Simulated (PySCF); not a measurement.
Positional isomers: azulene boryl. All species are isolated molecules in the gas phase. One relaxed conformer stands for each flexible species; it need not be the lowest. Strings in code marks are SMILES. All members: neutral, multiplicity 1. Level: ωB97X-D3(BJ)/def2-TZVP // PBE0-D3(BJ)/def2-SVP (PySCF). Delta-SCF ions had no search for a lower state.  The removal energy is E(N − 1 electrons) − E(N electrons) at the parent's geometry; ε(HOMO) is measured against the vacuum level.

```csv
species,−ε(HOMO) (eV),vertical ionisation energy (Delta-SCF) (eV)
`Bc1ccccc2cccc1-2` (H–B–C–C torsion 0°),7.76,7.38
`Bc1cc2cccccc-2c1` (H–B–C–C torsion 0°),7.80,7.41
`Bc1ccc2cccc-2cc1` (H–B–C–C torsion 0°),7.81,7.43
`Bc1cccc2cccc-2c1` (H–B–C–C torsion 0°),7.92,withheld
`Bc1ccc2cccccc1-2` (H–B–C–C torsion 0°),8.04,7.66
```

### Question
Fit vertical ionisation energy (Delta-SCF) = a + b·x to the 4 complete rows by least squares, with x = −ε(HOMO) in eV. Give a, b and the rms residual, and predict the withheld value.

### Answer
Means of the 4 rows: x̄ = 7.8525, ȳ = 7.47 eV. Σ(x − x̄)² = 0.048275 and Σ(x − x̄)(y − ȳ) = 0.0488, so b = 1.011 and a = ȳ − b·x̄ = -0.469 eV. The rms residual is 0.004 eV. At x = 7.92 the line gives 7.54 eV. The run for `Bc1cccc2cccc-2c1` (H–B–C–C torsion 0°) gave 7.55 eV, so the line is off by 0.01 eV, more than twice the rms residual.

Codes: PySCF.
